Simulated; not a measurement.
All-electron atom: Pa55+ in [Kr]. All-electron calculation, scalar-relativistic Kohn-Sham, BLYP, spin-polarised, spherical densities, point nucleus. Program: a radial shooting solver on a logarithmic mesh with Libxc functionals.

Unscreened Slater integrals over Kohn-Sham orbitals (eV). They are taken over the spin-up orbitals.

F0(4p,4p): 78.863
F2(4p,4p): 40.827
F0(4p,4s): 80.481
G1(4p,4s): 53.839
F0(4p,3d): 99.682
F2(4p,3d): 29.300
G1(4p,3d): 9.4498
G3(4p,3d): 9.6328
F0(4p,3p): 98.023
F2(4p,3p): 31.226
G0(4p,3p): 8.5560
G2(4p,3p): 10.240
F0(4s,4s): 82.292
F0(4s,3d): 102.72
G2(4s,3d): 10.126
F0(4s,3p): 100.96
G1(4s,3p): 10.467
F0(3d,3d): 179.68
F2(3d,3d): 92.166
F4(3d,3d): 59.447
F0(3d,3p): 168.19
F2(3d,3p): 80.862
G1(3d,3p): 87.953
G3(3d,3p): 58.332
F0(3p,3p): 161.64
F2(3p,3p): 80.596

The calculation behind this took 0.26 s (wall time) on one thread (processor not recorded).
